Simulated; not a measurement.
Te2+, 50 electrons, occupied as [Kr] 4d10 5s2 5p2 (the NIST ground configuration). Method: scalar-relativistic Kohn-Sham, PBE, spin-unpolarised, spherical densities, finite nucleus; Fermi nuclear charge, rms radius 4.7423 fm; computed with a radial shooting solver on a logarithmic mesh with Libxc functionals.

Normalised radial functions P(r) = r R(r), r in bohr:

r              4d
0.001518   0.0000
0.002396   0.0000
0.00378    0.0001
0.006011   0.0004
0.009485   0.0015
0.01496    0.0050
0.02361    0.0166
0.03725    0.0511
0.05877    0.1396
0.09273    0.3178
0.1475     0.5449
0.2327     0.5448
0.3671    -0.0144
0.5792    -0.8553
0.9139    -1.0820
1.442     -0.6008
2.275     -0.1541
3.618     -0.0131
5.708     -0.0002
9.006     0.0000
14.21     0.0000

4d: eigenvalue -60.988 eV, 1 radial node at r = 0.364 bohr, <r> = 0.968 bohr, 90 % of the charge inside 1.48 bohr.

The run behind this took 0.13 s of wall time on one thread (processor not recorded).
